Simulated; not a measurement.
Values are calculated unless marked as measured or tabulated.
Am4+, configuration [Rn] 5f5. Code: a radial shooting solver on a logarithmic mesh with Libxc functionals. Model: Dirac Kohn-Sham, LDA (Slater exchange, Perdew-Wang correlation), spin-unpolarised, spherical densities, point nucleus; open shells fill j = l - 1/2 first.

Unscreened Slater integrals over Kohn-Sham orbitals (eV). Large and small components are both included. Empty in this configuration: 5f7/2.

integral          value
F0(5f5/2,5f5/2)  20.951
F2(5f5/2,5f5/2)  10.483
F4(5f5/2,5f5/2)  6.8575
F0(5f5/2,6p3/2)  16.408
F2(5f5/2,6p3/2)  7.2003
G2(5f5/2,6p3/2)  4.4863
G4(5f5/2,6p3/2)  3.3765
F0(5f5/2,6p1/2)  17.997
G2(5f5/2,6p1/2)  6.1560
F0(5f5/2,6s1/2)  19.130
G3(5f5/2,6s1/2)  6.0379
F0(5f5/2,5f7/2)  20.722
F2(5f5/2,5f7/2)  10.363
F4(5f5/2,5f7/2)  6.7750
G2(5f5/2,5f7/2)  10.349
G4(5f5/2,5f7/2)  6.7679
G6(5f5/2,5f7/2)  4.9704
F0(6p3/2,6p3/2)  14.452
F2(6p3/2,6p3/2)  7.9579
F0(6p3/2,6p1/2)  15.314
G2(6p3/2,6p1/2)  7.8801
F0(6p3/2,6s1/2)  15.863
G1(6p3/2,6s1/2)  9.3839
F0(6p3/2,5f7/2)  16.313
F2(6p3/2,5f7/2)  7.2591
G2(6p3/2,5f7/2)  4.6538
G4(6p3/2,5f7/2)  3.4821
F0(6p1/2,6p1/2)  16.446
F0(6p1/2,6s1/2)  17.189
G1(6p1/2,6s1/2)  11.862
F0(6p1/2,5f7/2)  17.868
G4(6p1/2,5f7/2)  4.5897
F0(6s1/2,6s1/2)  18.078
F0(6s1/2,5f7/2)  18.973
G3(6s1/2,5f7/2)  6.1282
F0(5f7/2,5f7/2)  20.501
F2(5f7/2,5f7/2)  10.252
F4(5f7/2,5f7/2)  6.7009
F6(5f7/2,5f7/2)  4.9200

Time and hardware: the run behind this took 0.24 s on one thread (processor not recorded).
